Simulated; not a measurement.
Reaction (germylene loss): `CC#C[O][GeH3]` → `CC#CO` + `[GeH2]`

Isolated molecules relaxed with PBE0-D4/def2-TZVP; ΔE leaves out vibrations. CBS: MP2 limit from def2 TZ/QZ plus the TZ coupled-cluster correction, frozen cores. DFT in def2-TZVPP. For Ge outer-core shells are correlated without core-valence functions, which leaves a few kJ/mol of doubt a bond. Scalar relativity is left out up to krypton. Each species was taken in one conformer, which may not be the lowest.

`CC#C[O][GeH3]`:

Cartesian coordinates in Å:
```
C 0.213 1.662 -1.885
C -0.156 0.545 -1.031
C -0.476 -0.385 -0.341
O -0.832 -1.394 0.390
Ge -0.051 -1.549 2.024
H -0.672 2.195 -2.244
H 0.835 2.382 -1.347
H 0.777 1.327 -2.760
H -0.402 -0.282 2.813
H -0.695 -2.815 2.591
H 1.458 -1.686 1.791
```

`CC#CO`:

```xyz
8

C     0.793    1.125   -0.282
C    -0.001   -0.031    0.098
C    -0.655   -0.986    0.409
O    -1.340   -2.019    0.829
H     1.216    1.003   -1.283
H     0.198    2.042   -0.279
H     1.627    1.267    0.411
H    -1.838   -2.401    0.098
```

`[GeH2]`:

```xyz
3

Ge   -0.219   -0.592    0.401
H     1.181    0.119    0.124
H    -0.962    0.473   -0.525
```

| level | ΔE (eV) |
| --- | --- |
| B2PLYP | 2.09 |
| PBE | 1.98 |
| r2SCAN | 2.26 |
| MP2/def2-TZVPP | 2.40 |

(1) What does CCSD(T)/CBS give? (Best estimate.)

Largest T1 diagnostic among the species: 0.012.

## Answers

(1) Computed: +2.13 eV. The listed levels differ from it by -0.04, -0.15, 0.13, 0.27 eV.

The D4 term adds +0.12 eV with B3LYP and +0.06 eV with PBE0; it sums over pairs of atoms, weighted by their polarisabilities, and B3LYP, whose exchange is more repulsive, gets the larger term. From PBE to PBE0 (25 % exact exchange), in def2-TZVPP and without D4, ΔE moves by +0.10 eV. In def2-TZVPP, CCSD(T) changes the Hartree–Fock value by +0.23 eV (the triples alone add +0.05 eV) and MP2 changes it by +0.42 eV.

B3LYP here is the variant with VWN-RPA as its local correlation; programs differ in this.

CCSD(T)/CBS has its own doubt, a few kJ/mol and more with outer-core shells, so smaller differences from it don't rank the levels.

Wall times of runs on species here (3 to 11 atoms): PBE0-D4/def2-TZVPP single point (3 runs), 0.55 to 3.3 s each on 2 to 4 threads; PBE0-D4/def2-TZVP relaxation (3 runs), 2.7 to 26 s each on 2 to 4 threads; CCSD(T)/def2-TZVPP single point (3 runs), 1.2 s to 4.4 min each on 2 to 4 threads; PBE0-D4/def2-TZVP vibrational analysis (2 runs), 3 to 55 s each on 2 threads. They ran on Arm Neoverse V1 or Intel Xeon Platinum 8488C (where recorded). Some hosts were shared, and the program was a development build.
